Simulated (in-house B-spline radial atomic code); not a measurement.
Ra²⁺. Computed with a B-spline radial atomic code. Model: all-electron spherical atom, spin shells full or empty, radial basis limit, no spin-orbit coupling, Breit or QED, empty-state partial waves extrapolated as (l+1/2)^-4, RPA, G0W0 and static COHSEX of the highest shell as one setting changes (uncorrelated shells keep exact exchange).

Without the two-electron picture change, core correlation of heavy ions comes too large.

Given: element Ra; charge 2; filled core Xe; hamiltonian one-electron scalar X2C; mean-field start PBE0; highest l of empty states 9; nuclear rms radius 5.7211 fm; highest mean-field shell 6p.

Shell: 4f 7 7, 5d 5 5, 6s 1 1, 6p 3 3 (electrons up and down).

| lowest nl shells left uncorrelated | RPA correlation energy (hartree) | G0W0 level (eV) | G0W0 minus most complete (meV) | COHSEX level (eV) | linearised minus solved G0W0 (meV) |
| --- | --- | --- | --- | --- | --- |
| 0 | -7.6539 | -34.179 | 0 | -36.496 | -12.4 |
| 1 | -7.3844 | -34.179 | 0.2 | -36.495 | -12.4 |
| 2 | -7.1633 | -34.179 | 0.2 | -36.496 | -12.4 |
| 3 | -6.5262 | -34.178 | 0.8 | -36.494 | -12.4 |
| 4 | -6.3238 | -34.179 | 0.5 | -36.495 | -12.4 |
| 5 | -5.6943 | -34.182 | -2.3 | -36.502 | -12.4 |
| 6 | -4.639 | -34.176 | 3.5 | -36.488 | -12.4 |
| 7 | -4.4525 | -34.179 | 0.4 | -36.493 | -12.4 |
| 8 | -3.8901 | -34.199 | -19.5 | -36.538 | -12.5 |
| 9 | ? | ? | ? | ? | ? |
| 10 | ? | ? | ? | ? | ? |
| 11 | -1.406 | -34.11 | 69.1 | -36.375 | -11.9 |
| 12 | -1.0064 | -34.104 | 74.8 | -36.37 | -11.9 |
| 13 | -0.29495 | -33.801 | 378.7 | -35.818 | -10.4 |
| 14 | -0.20405 | -34.018 | 161.7 | -36.005 | -10.8 |

Q: What follows for lowest nl shells left uncorrelated = 9?

A: RPA correlation energy -2.922 hartree; G0W0 level -34.18 eV; G0W0 minus most complete -0.8 meV; COHSEX level -36.505 eV; linearised minus solved G0W0 -12.4 meV.

Q: What follows for lowest nl shells left uncorrelated = 10?

A: RPA correlation energy -1.5367 hartree; G0W0 level -34.108 eV; G0W0 minus most complete 70.7 meV; COHSEX level -36.369 eV; linearised minus solved G0W0 -11.9 meV.

Time and hardware: 15 timed runs behind this took 1.2 to 6 s of wall time each (median 3.6 s), on one thread of Arm Neoverse V1. The hosts were shared with other jobs, which can slow a run.
